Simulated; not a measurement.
Starting geometry of a relaxation: C2H8GaN (intended: SMILES CN[CH2][GaH2]), bond C3-H10 stretched by 0.5 A.

```xyz
12

C     -1.0457     1.0281     0.4566
N     -0.9738    -0.4198     0.3858
C      0.1050    -0.8876    -0.4373
Ga     1.8636    -0.3313     0.1480
H     -2.0956     1.2666     0.7725
H     -0.7658     1.5194    -0.4933
H     -0.3640     1.4493     1.2218
H     -1.8711    -0.7742    -0.0413
H      0.0307    -2.0042    -0.4270
H     -0.2414    -0.4816    -1.9680
H      3.0838    -1.4243    -0.0707
H      2.2745     1.0598     0.4528
```
Charge 0, spin multiplicity 1.

Level of theory: B3LYP (VWN5)/def2-TZVP, restricted as run.

After 21 energy evaluations the energy has fallen by 44.2 kcal/mol and the intended bonds are there. Against the start: Newly counted as bonds: C3–H10 (1.62 → 1.11 Å). The end point (C1): minimum.

Final geometry:
```xyz
12

C     -1.1263     1.1135     0.2504
N     -0.9645    -0.3230     0.3996
C      0.0842    -0.8867    -0.4452
Ga     1.9462    -0.4368     0.1279
H     -1.9673     1.4558     0.8558
H     -1.2951     1.4388    -0.7906
H     -0.2303     1.6246     0.6150
H     -1.8487    -0.7801     0.2061
H      0.0371    -1.9806    -0.3860
H     -0.0309    -0.6416    -1.5172
H      3.1453    -0.9702    -0.7506
H      2.2504     0.3866     1.4347
```

Another start of this set ends 14.3 kcal/mol lower at this level (bonds 1 C–C, 4 C–H, 1 C–N, 3 Ga–H, 1 Ga–N, 1 H–N; Cs). Bonds are judged by distance (1.2 times the sum of covalent radii, 1.32 for bridging hydrogen, 1.5 where pieces are held stiffly; atoms across a flat four-ring of two O, N, S or halogen bridges, and doubly bridged s-block atoms, are not joined).
